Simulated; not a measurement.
Effect of the nuclear size on neutral tennessine, [Rn] 5f14 6d10 7s2 7p5. Method: Dirac Kohn-Sham, relativistic LDA (MacDonald-Vosko exchange, VWN5 correlation), spin-unpolarised, spherical densities, finite nucleus; open shells are shared between the two j in proportion to 2j + 1; Fermi nuclear charge, rms radius 6.13 fm; computed with a radial shooting solver on a logarithmic mesh with Libxc functionals. The rms radius is varied about that value; shifts are against it.

[
 {"rms radius (fm)": "5.2892", "total energy shift (eV)": "-1140", "density at nucleus (e/bohr^3)": "6.312e+07", "1s1/2 shift (meV)": "-393000", "2s1/2 shift (meV)": "-89000", "6s1/2 shift (meV)": "-508", "6p1/2 shift (meV)": "-89.7", "7s1/2 shift (meV)": "-83.4", "7p1/2 shift (meV)": "-9.26", "7p3/2 shift (meV)": "3.42"},
 {"rms radius (fm)": "5.9328", "total energy shift (eV)": "-267", "density at nucleus (e/bohr^3)": "5.599e+07", "1s1/2 shift (meV)": "-91500", "2s1/2 shift (meV)": "-20700", "6s1/2 shift (meV)": "-118", "6p1/2 shift (meV)": "-21.0", "7s1/2 shift (meV)": "-19.4", "7p1/2 shift (meV)": "-2.17", "7p3/2 shift (meV)": "0.800"},
 {"rms radius (fm)": "6.1289", "total energy shift (eV)": "0", "density at nucleus (e/bohr^3)": "5.412e+07", "1s1/2 shift (meV)": "0.000", "2s1/2 shift (meV)": "0.000", "6s1/2 shift (meV)": "0.000", "6p1/2 shift (meV)": "0.000", "7s1/2 shift (meV)": "0.000", "7p1/2 shift (meV)": "0.000", "7p3/2 shift (meV)": "0.000"},
 {"rms radius (fm)": "6.656", "total energy shift (eV)": "715", "density at nucleus (e/bohr^3)": "4.965e+07", "1s1/2 shift (meV)": "246000", "2s1/2 shift (meV)": "55500", "6s1/2 shift (meV)": "317", "6p1/2 shift (meV)": "56.5", "7s1/2 shift (meV)": "51.9", "7p1/2 shift (meV)": "5.83", "7p3/2 shift (meV)": "-2.15"},
 {"rms radius (fm)": "7.6121", "total energy shift (eV)": "2010", "density at nucleus (e/bohr^3)": "4.313e+07", "1s1/2 shift (meV)": "689000", "2s1/2 shift (meV)": "156000", "6s1/2 shift (meV)": "887", "6p1/2 shift (meV)": "159", "7s1/2 shift (meV)": "145", "7p1/2 shift (meV)": "16.4", "7p3/2 shift (meV)": "-6.05"}
]

Slopes of the eigenvalues against <r^2> in GHz/fm^2, as finite differences over the two radii next to the reference (eigenvalue slopes, not the field-shift constants of lines): 1s1/2 8950000, 2s1/2 2030000, 6s1/2 11600, 6p1/2 2060, 7s1/2 1890, 7p1/2 212, 7p3/2 -78.4.

Timing: 5 timed runs behind this took 0.22 to 0.23 s of wall time each (median 0.22 s), on one thread (processor not recorded).
